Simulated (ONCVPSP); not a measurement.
Varying the ONCV potential for neptunium

Base potential:

* Element: neptunium
* Generator: ONCVPSP 4.0.1
* Type: optimised norm-conserving Vanderbilt (ONCV)
* Functional: PW91
* Relativity: scalar-relativistic
* Frozen core: [Xe] 4f14 5d10
* Valence charge: 15
* Reference configuration: 5f4 6s2 6p6 6d1 7s2
* Partial waves: 6s+7s: rc 2.70 bohr, ncon 4, nbas 7, qcut 4.2 1/bohr, 2 projectors; 6p: rc 2.90 bohr, ncon 4, nbas 7, qcut 4 1/bohr, 2 projectors, debl 3.4 Ha; 6d: rc 2.90 bohr, ncon 4, nbas 8, qcut 3 1/bohr, 2 projectors, debl 1.2 Ha; 5f: rc 1.85 bohr, ncon 3, nbas 8, qcut 8.5 1/bohr, 3 projectors, debl 1.5 Ha
* Local potential: polynomial inside 1.80 bohr (lpopt 5, dvloc0 2 Ha)
* Core correction: none

Cutoffs, loose and tight: the cutoffs (Ha) at which the residual kinetic energy of the hardest occupied pseudo-wave falls to 1 and 0.1 mHa per electron. They do not see the model core or the augmentation charge, which bear on the density cutoff. Test errors are all-electron minus pseudo excitation energies from the reference, over the configurations 5f4 6s2 6p6 6d1 7s1; 5f4 6s2 6p6 6d1 7s0; 5f4 6s2 6p6 6d0 7s0; 5f5 6s2 6p6 6d0 7s2. A dash means not determined; rows that change the core or the reference have their own tests. The largest error is taken over the tests solved by every variant that gives reliable tests at all: 5f4 6s2 6p6 6d1 7s0; 5f4 6s2 6p6 6d1 7s1; 5f5 6s2 6p6 6d0 7s2.

A true bound ghost makes a file unfit for plane-wave use even where its test errors are small: the radial tests pick states by their node count and pass the ghost by.

```csv
change,outcome,"cutoff, loose","cutoff, tight",bound ghosts,GHOST(+) flags above zero,largest test error (meV)
base,generated,30 Ha,33 Ha,none,none,-12
functional LDA (Perdew-Zunger),generated,30 Ha,33 Ha,none,none,-14
p: qcut 3,generated,30 Ha,33 Ha,none,none,-13
s: qcut 3.6; p: qcut 3.5; d: qcut 2.6; f: qcut 7.3,generated,26 Ha,80 Ha,none,"s, d",+28
f: nproj 0; local potential the f channel,generated,30 Ha,33 Ha,s,"p, d",-13
"s: ncon 5, nbas 8",generated,30 Ha,33 Ha,none,s,-11
s: rc 3.28,generated,30 Ha,33 Ha,none,none,-14
"core correction Teter function, fcfact 5.75, rcfact 1.5",generated,30 Ha,33 Ha,none,none,-20
```

Question: What comes out with this change to the base: f: qcut 11?

Answer: outcome: generated; cutoff, loose: 40 Ha; cutoff, tight: 45 Ha; bound ghosts: none; GHOST(+) flags above zero: none; largest test error (meV): -22.

Cost: 9 timed runs behind this took 7.1 to 9.2 s of wall time each (median 8.5 s), on one thread (processor not recorded).
